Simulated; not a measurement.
Reactions of `[CH3][SbH][SiH3]`.

Computed with an electronic-structure code on PBE0-D4/def2-TZVP structures; ΔE is electronic, products minus reactants. CCSD(T)/CBS is the MP2 limit (def2-TZVPP, def2-QZVPP) plus CCSD(T) − MP2 in def2-TZVPP, frozen cores. This one scheme is used for every species. DFT in def2-TZVPP. No spin–orbit coupling; open shells (•) take unrestricted orbitals. Elements past krypton have def2 core potentials. For Br, Sb, Se outer-core shells are correlated without core-valence functions, which leaves a few kJ/mol of doubt a bond. Scalar relativity is left out up to krypton. One conformer a species, not always the lowest.

```tsv
reaction	B2PLYP (eV)	CCSD(T)/CBS(def2) (eV)
`[CH3][SbH][SiH3]` + H₂ → `[CH3][SbH2]` + SiH₄	0.05	0.17
`[CH3][SbH][SiH3]` + `OCF` → `FCO[SiH3]` + `[CH3][SbH2]`	-0.55	-0.46
`[CH3][SbH][SiH3]` + H₂ → `[SiH3][SbH2]` + CH₄	-0.60	-0.50
`[CH3][SbH][SiH3]` + `O[SiH2][SeH]` → `O[SiH]([SiH3])[SeH]` + `[CH3][SbH2]`	0.36	0.38
`[CH3][SbH][SiH3]` + H–F → `[F][SbH][SiH3]` + CH₄	-0.62	-0.47
`[CH3][SbH][SiH3]` + `BrC1O[SiH2]1` → `[SiH3][Si@H]1O[C@@H]1Br` + `[CH3][SbH2]`	0.29	0.32
`[CH3][SbH][SiH3]` + `BNC` → `CNB[SiH3]` + `[CH3][SbH2]`	0.49	0.52
`[CH3][SbH][SiH3]` → `[CH3][SbH]`• + `[SiH3]`•	2.48	2.73
`[CH3][SbH][SiH3]` + NH₃ → `[NH2][SbH][SiH3]` + CH₄	-0.05	0.01
`[CH3][SbH][SiH3]` + `CCO` → `CC[O][SbH][CH3]` + SiH₄	0.20	0.21
```

Largest T1 diagnostic: 0.015, for `[SiH3]`•.

Wall times of runs on species here (2 to 14 atoms): PBE0-D4/def2-TZVPP single point (22 runs), 0.05 to 6 s each on 2 to 4 threads, plus one NVIDIA H100 GPU for one of the runs; PBE0-D4/def2-TZVP vibrational analysis (20 runs), 0.15 s to 5.3 min each on 2 to 4 threads. They ran on various AMD EPYC, Arm Neoverse and Intel Xeon processors (where recorded). Some hosts and some GPUs were shared with other jobs. The program was a development build.
